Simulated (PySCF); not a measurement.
An unknown is described by computed data only.

Elements present: C, H and Si. Monoisotopic mass: 212.1021 u.

| Quantity | Value |
| --- | --- |
| UV, strongest line | among the 10 lowest singlet transitions: S4 at 5.88 eV (211 nm, f = 0.060) [TDDFT PBE0/def2-SVPD] |
| NMR, other nuclei | isotropic shieldings of nuclei other than C and H, by class: 359 (1 Si) ppm [GIAO PBE0/pcSseg-1] |
| 1H NMR | chemical shifts (computed TMS as zero) by class: 7.51 (4 H), 7.46 (2 H), 7.44 (4 H), 0.53 (6 H) ppm [GIAO PBE0/pcSseg-1] |
| Dipole | 0.14 D [PBE0/def2-SVPD] |
| Rotational structure | rotational constants A, B, C: 0.884, 0.353, 0.300 GHz [PBE0-D3(BJ)/def2-SVP] |
| UV, first state | lowest singlet excitation: 5.33 eV (233 nm, f = 0.001) [TDDFT PBE0/def2-SVPD] |
| Triplet | lowest triplet excitation (Tamm–Dancoff): 4.00 eV [TDA PBE0/def2-SVPD] |
| Polarisability | 185.7 au [PBE0/def2-SVPD] |
| 13C NMR | chemical shifts (computed TMS as zero) by class: 143.3 (2 C), 140.8 (4 C), 134.9 (2 C), 133.2 (4 C), -1.5 (2 C) ppm [GIAO PBE0/pcSseg-1] |

Gas-phase values; electronic properties from PySCF, density fitting. Levels stand in brackets. NMR shifts are as computed; neighbouring signals can stand in another order in a measured spectrum. Geometry: PBE0-D3(BJ)/def2-SVP, one conformer, isolated molecule. NMR values are class means; diastereotopic atoms form classes of their own.

Q: Which formula fits the mass and the elements?

A: C14H16Si (calculated 212.1021). No other formula that holds each of these elements comes within 0.0003 u with a fitting electron parity and a possible valence count.

Q: Give a SMILES that accounts for the data.

A: 14 carbons fall into 5 classes; from least to most shielded: carbon bonded to 2 C and Si (143.3 ppm, 2 C, up to 3.0 ppm apart in this geometry), carbon bonded to 2 C and H (140.8 ppm, 4 C), carbon bonded to 2 C and H (134.9 ppm, 2 C), carbon bonded to 2 C and H (133.2 ppm, 4 C), carbon bonded to Si and 3 H (-1.5 ppm, 2 C). Hydrogen classes from least to most shielded: 4 H on 4 like atoms (carbon bonded to 2 C and H) (7.51 ppm, a mean of values up to 0.8 ppm apart in this geometry), 2 H on 2 like atoms (carbon bonded to 2 C and H) (7.46 ppm), 4 H on 4 like atoms (carbon bonded to 2 C and H) (7.44 ppm), 6 H on 2 like atoms (carbon bonded to Si and 3 H) (0.53 ppm). The other shieldings belong to: 359 ppm, silicon bonded to 4 C. The optimised geometry has point group C1 and is an asymmetric top. Structure: SiPh2Me2 (`C[Si](C)(c1ccccc1)c1ccccc1`). The assignments are read from this structure; whether some other isomer fits the data as well wasn't checked.

Wall-clock times with 31 atoms in the input: PBE0/pcSseg-1 NMR shielding, 86 s; TDDFT PBE0/def2-SVPD, 2.5 min; PBE0-D3(BJ)/def2-SVP geometry optimisation, 6.1 min. They ran on 2 threads of Intel Xeon 6975P-C. This isn't a like-for-like benchmark. The hosts were shared with other jobs.
